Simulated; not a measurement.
Results of a calculation; reference values are marked as such.
Species: Am. Configuration: [Rn] 5f6 7s1.5 7p1.5 (fractional occupations, a model configuration).

Code: a radial shooting solver on a logarithmic mesh with Libxc functionals. Model: scalar-relativistic Kohn-Sham, PBE, spin-polarised, spherical densities, finite nucleus; open shells are filled with parallel spins first (spin-orbit coupling, left out, can overturn this in heavy ions); Fermi nuclear charge, rms radius 5.9048 fm.

Energy parts (hartree):
part                       energy
total                 -30366.0827
kinetic                36156.5121
electron-nucleus      -77254.9774
Hartree                11232.4270
exchange-correlation    -500.0443

Orbitals (lengths in bohr, moments of r in powers of bohr; <r^-3> diverges for s and p1/2; r(90%) holds 90 % of the orbital's charge):
| orbital | occ. | eigenvalue (hartree) | r(90%) | <r^2> | <r^-3> |
|---|---|---|---|---|---|
| 1s up | 1 | -4608.614 | 0.0242 | 0.0002390 | - |
| 1s down | 1 | -4608.613 | 0.0242 | 0.0002390 | - |
| 2s up | 1 | -872.7028 | 0.0854 | 0.003554 | - |
| 2s down | 1 | -872.7020 | 0.0854 | 0.003554 | - |
| 2p up | 3 | -717.2267 | 0.0840 | 0.003231 | 54500 |
| 2p down | 3 | -717.2259 | 0.0840 | 0.003231 | 54500 |
| 3s up | 1 | -222.8278 | 0.207 | 0.02276 | - |
| 3s down | 1 | -222.8032 | 0.207 | 0.02276 | - |
| 3p up | 3 | -179.9789 | 0.218 | 0.02471 | 13390 |
| 3p down | 3 | -179.9531 | 0.218 | 0.02471 | 13390 |
| 3d up | 5 | -144.4926 | 0.206 | 0.02063 | 1444 |
| 3d down | 5 | -144.4724 | 0.206 | 0.02063 | 1444 |
| 4s up | 1 | -58.01427 | 0.435 | 0.1043 | - |
| 4s down | 1 | -57.99830 | 0.435 | 0.1043 | - |
| 4p up | 3 | -44.02576 | 0.474 | 0.1227 | 3581 |
| 4p down | 3 | -44.01252 | 0.474 | 0.1227 | 3580 |
| 4d up | 5 | -30.54037 | 0.503 | 0.1333 | 354.4 |
| 4d down | 5 | -30.52571 | 0.503 | 0.1333 | 354.3 |
| 4f up | 7 | -16.48436 | 0.515 | 0.1300 | 80.32 |
| 4f down | 7 | -16.46077 | 0.515 | 0.1299 | 80.31 |
| 5s up | 1 | -13.26195 | 0.884 | 0.4391 | - |
| 5s down | 1 | -13.18293 | 0.881 | 0.4370 | - |
| 5p up | 3 | -8.87620 | 1.00 | 0.5609 | 875.4 |
| 5p down | 3 | -8.77226 | 1.00 | 0.5575 | 884.0 |
| 5d up | 5 | -4.41197 | 1.20 | 0.7701 | 71.54 |
| 5d down | 5 | -4.28447 | 1.19 | 0.7655 | 72.45 |
| 6s up | 1 | -2.14706 | 1.94 | 2.088 | - |
| 6s down | 1 | -2.02038 | 1.96 | 2.129 | - |
| 6p up | 3 | -1.08177 | 2.43 | 3.206 | 144.2 |
| 6p down | 3 | -0.98598 | 2.48 | 3.321 | 136.3 |
| 5f up | 6 | -0.38509 | 2.00 | 1.916 | 7.857 |
| 5f down | 0 | -0.25562 | 2.10 | 2.084 | 7.624 |
| 7s up | 1 | -0.24126 | 5.30 | 15.04 | - |
| 7s down | 0.5 | -0.19557 | 5.41 | 15.52 | - |
| 7p up | 1.5 | -0.09453 | 7.48 | 29.48 | 11.42 |
| 7p down | 0 | -0.05379 | 7.97 | 33.01 | 10.38 |

The highest occupied level is 7p up at -2.572 eV. The configuration is held as typed, so some empty levels lie below it. The density falls to 0.001 e/bohr^3 at r = 5.66 bohr. The spin density at the nucleus is 95.3 e/bohr^3 (1s 0.2, 2s -2.1, 3s -17.8, 4s 17.3, 5s -71.0, 6s 55.5, 7s 113.2).

Cost: the run behind this took 0.35 s on one thread (processor not recorded).
